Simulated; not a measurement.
Results of a calculation; reference values are marked as such.
All-electron atom: Lr XCI in [Ne] 3s2 3p1 (the NIST ground configuration). Code: a radial shooting solver on a logarithmic mesh with Libxc functionals. Model: Dirac Kohn-Sham, BLYP, spin-unpolarised, spherical densities, finite nucleus; open shells are shared between the two j in proportion to 2j + 1; Fermi nuclear charge, rms radius 5.95 fm (estimated from 0.836 A^(1/3) + 0.57 fm).

Spin-orbit splittings of the eigenvalues, e(l+1/2) - e(l-1/2), with zeta = 2 splitting/(2l+1) and mean radii in bohr:

shell  occ.  splitting (eV)  zeta (eV)  <r> j=l-1/2  <r> j=l+1/2
2p        6            7003       4668      0.03689      0.04838
3p        1            1943       1295       0.1067       0.1240
3d        0           396.7      158.7       0.1047       0.1097
4p        0           765.3      510.2       0.2117       0.2362

Cost: the calculation behind this took 0.09 s of wall time on one thread (processor not recorded).
